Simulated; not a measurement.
The gradient vanishes at this geometry of [WHF4]+.

```xyz
6

W     -0.5781     0.0000     0.0000
H      1.6014     0.0000     0.0000
F      1.0916     1.0745     0.0000
F     -1.6032     1.4525     0.0000
F     -1.6032    -1.4525     0.0000
F      1.0916    -1.0745     0.0000
```
Charge +1, spin multiplicity 1.

Question: Is this stationary point a minimum or a saddle point for B3LYP (VWN5)/def2-TZVP with def2 ECPs, restricted as run? Give the evidence from the Hessian.

Answer: First-order saddle, 1107i cm⁻¹. Vibrational wavenumbers (cm⁻¹): 1107i, 27, 107, 159, 202, 462, 696, 700, 815, 834, 1024, 1809. The lowest imaginary mode moves mainly H2. Stepping along it and relaxing lowers the energy by 22.6 kcal/mol: it rearranges (lost W1–H2; formed H2–F6), and the centre is four-coordinate with largest angles of 179° and 149°, and the point group is then Cs (first-order saddle, 53i cm⁻¹). Further pushes lead 0.35 kcal/mol lower still, to a minimum (lost W–H; formed H–F, centre four-coordinate with largest angles of 163° and 145° (bonds: 1 F–H, 4 F–W); C1). Another start of this set ends 23.4 kcal/mol lower than the final point (five-coordinate with largest angles of 159° and 129°, trans F/F; C2v). Spin–orbit coupling is left out, which matters for heavy atoms. At point 2, the end point: The multiplicity was held at 1; other spin states were not compared, and one may lie lower.
